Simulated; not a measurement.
Harmonic frequencies (cm⁻¹) at PBE0-D4/def2-TZVP from the program: 114, 133, 199, 439, 474, 521, 575, 631, 665, 684, 739, 804, 837, 877, 884, 904, 940, 985, 1001, 1072, 1218, 1430, 2128, 2138, 2150, 2257, 2277, 3126, 3150, 3205.

(1) Which molecule is it?
A. `[AlH2][SiH]1CSC1`
B. `[GeH3][CH]1C[SiH2]1`
C. `[SiH3][CH]1[CH2][GeH2]1`
D. `[SiH3]/C=[CH]/[GeH3]`

Answers

(1) B.

Wall times of runs on species here: PBE0-D4/def2-TZVP vibrational analysis (4 runs), 94 s to 4.2 min each. They ran on 4 threads of various Arm Neoverse and Intel Xeon processors (where recorded). Some shared hosts; development build.
